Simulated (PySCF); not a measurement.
Compound: C5H5F4 (doublet state).
Geometry (GFN2-xTB, Å), atoms numbered from 1 in this order:
```xyz
14
C5H5F4 angstrom
F     -0.5735   -1.8744   -0.5609
C     -0.9616   -0.7231    0.0548
C     -1.2615    0.4627   -0.8805
C     -0.3143    1.2666   -0.0725
C      0.1699    0.1027    0.7165
C      1.5889   -0.3465    0.3542
F      2.4885    0.5489    0.7977
F      1.7856   -0.4621   -0.9602
F      1.9144   -1.5179    0.9121
H     -1.7684   -0.9853    0.7437
H     -0.9277    0.2686   -1.9061
H     -2.2989    0.8011   -0.9232
H      0.0090    2.2843   -0.1080
H      0.1489    0.1740    1.8102
```

The hyperfine couplings belong to this conformer and change with its torsions.

As a line formula: `F[C@@H]1C[CH][C@@H]1C(F)(F)F` [radical].

Computed, not measured: UKS B3LYP, pcH-1 on C F H, non-relativistic, mean-field spin-orbit, GIAO in PySCF. Isolated species at its GFN2-xTB geometry (one conformer only). The geometry wasn't refined by DFT: couplings that depend on bond lengths, twists or pyramidal angles can differ widely from those at the functional's own minimum. The SCF solution wasn't tested for stability.

(1) Break the g tensor into its mass correction, gauge correction and orbital-Zeeman/spin–orbit terms.

(2) Average each term over the three axes. Which is largest in size?

(3) At 34.083 GHz, how far is the centre of the isotropic spectrum from where a free electron (g = 2.002319) resonates?

(4) What are the electron Larmor frequencies g μB B/h along the three axes at 330 mT?

(5) In a frozen sample, at which fields do the three g values resonate at 9.5, 34, 94 and 263 GHz (hyperfine left aside), and which band first spreads them over more than twice a line width of 1.0 mT?

Answers

(1) 
```tsv
Δg (ppm)	1	2	3
relativistic mass correction	-146	-146	-146
gauge correction	5	28	25
orbital Zeeman/spin–orbit	69	798	1024
total	-72	680	903
```

So g = 2.00225, 2.00300, 2.00322 and g_iso = 2.00282; the tensor is rhombic: the two nearest values differ by 23 % of g3 − g1. Axes: g2 points within 6° of the C4–C5 bond and g3 points within 5° of the C3–C4 bond.

(2) The orbital-Zeeman/spin–orbit term 630, the mass correction -146 and the gauge correction 19 ppm, for a total of 504 ppm. The orbital-Zeeman/spin–orbit term is the largest in size. The mass correction is the same along every axis, so the anisotropy comes from the other two: their spans along these axes are 23 (gauge) and 955 ppm (orbital Zeeman/spin–orbit).

(3) B = hν/(g μB) with μB/h = 13.99624 MHz/mT gives 1216.17 mT for the free electron and 1215.86 mT at g_iso, 0.31 mT lower.

(4) 9.2479, 9.2514, 9.2524 GHz for g1, g2 and g3, a range of 4.5 MHz.

(5) 
```json
{"band": "X", "GHz": "9.5", "B(g3) mT": "338.83", "B(g2) mT": "338.87", "B(g1) mT": "339.00", "spread mT": "0.17"}
{"band": "Q", "GHz": "34.0", "B(g3) mT": "1212.66", "B(g2) mT": "1212.79", "B(g1) mT": "1213.25", "spread mT": "0.59"}
{"band": "W", "GHz": "94.0", "B(g3) mT": "3352.64", "B(g2) mT": "3353.02", "B(g1) mT": "3354.27", "spread mT": "1.63"}
{"band": "J", "GHz": "263.0", "B(g3) mT": "9380.26", "B(g2) mT": "9381.31", "B(g1) mT": "9384.83", "spread mT": "4.57"}
```

The spread grows in proportion to the frequency. J band is the first where it exceeds 2.0 mT.

The largest Mulliken spin populations are on C4 (+1.01), C3 (-0.09), C5 (-0.08) and H11 (+0.06). No atom but C4 exceeds +0.15. The angles at C4 add up to 359.6°, so it is planar; its axial dipolar tensor and the negative coupling of its proton fit spin in a p orbital normal to that plane.

The HOMO–LUMO gaps are 7.04 eV among the α and 6.84 eV among the β orbitals.

Hardware: one thread of an Arm Neoverse V2, shared host with 192 logical CPUs at a one-minute load of 30. Cost: 63 s wall (with the writing of density and orbital grids), 0.97 GiB resident at most.
